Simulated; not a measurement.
**Strength of the C–Se bond: C3H5Se → C3H5 + Se**

Species: C3H5Se `C=CC[Se]`, doublet; C3H5 `[CH2]C=C`, doublet; Se atom, triplet. 

Shapes, held fixed at every level: PBE0-D4/def2-TZVP. Flexible molecules stand in one conformer, not always the lowest. Programs: an electronic-structure code. The zero-point and thermal change to 298 K, harmonic and unscaled (PBE0-D4/def2-TZVP), is -18.4 kJ/mol.

```
                level                    kind  ΔH(298 K) (kJ/mol) core time (sum over the molecules)
        HF/def2-TZVPP            Hartree–Fock               +43.5                                  –
    PBE-D4/def2-TZVPP                     GGA              +205.4                               33 s
 r2SCAN-D4/def2-TZVPP                meta-GGA              +180.4                               76 s
r2SCAN0-D4/def2-TZVPP           global hybrid              +170.7                               65 s
   wB97M-V/def2-TZVPP  range-separated hybrid              +192.7                            1.9 min
   wB97X-V/def2-TZVPP  range-separated hybrid              +199.4                               90 s
    B2PLYP/def2-TZVPP           double hybrid              +184.0                               52 s
```

B2PLYP/def2-TZVPP gives ΔH(298 K) = +184.0 kJ/mol; the levels span +43.5 to +205.4. The median of the levels is +184.0. Hartree–Fock misses the correlation of the pair that is broken and comes out low. No measured value is set beside it here. Spin contamination: C3H5 (⟨S²⟩ up to 0.95). Open shells run unrestricted unless RO is named. Relativity is left out for Se unless named. Correlated rows may include outer-core shells of Se, which these sets cover unevenly. Spin-orbit coupling lowers the free atoms by 11.3 kJ/mol; the thermal change holds that. Core time is wall time times threads, on shared x86 and Arm servers, and rough.

Time and hardware: 23 timed runs behind this (inputs of 2 to 9 atoms) needed 0.6 s to 7.9 min of wall time each (median 9 s), on 2 to 4 threads of Arm Neoverse V1 (where recorded). Of these: PBE-D4/def2-TZVPP single point (3 runs, 2 to 9 atoms), 0.6 to 11 s each; PBE0-D4/def2-TZVP vibrational analysis (2 runs, 8 to 9 atoms), 70 s to 2.9 min each. Launch command of the longest: `dft run in.yaml --threads 4 --pin off --events-out ev --progress --plain --max-ram 10444MiB`. The times give a sense of scale, and aren't a controlled comparison. Some hosts were shared, and the program was a development build.
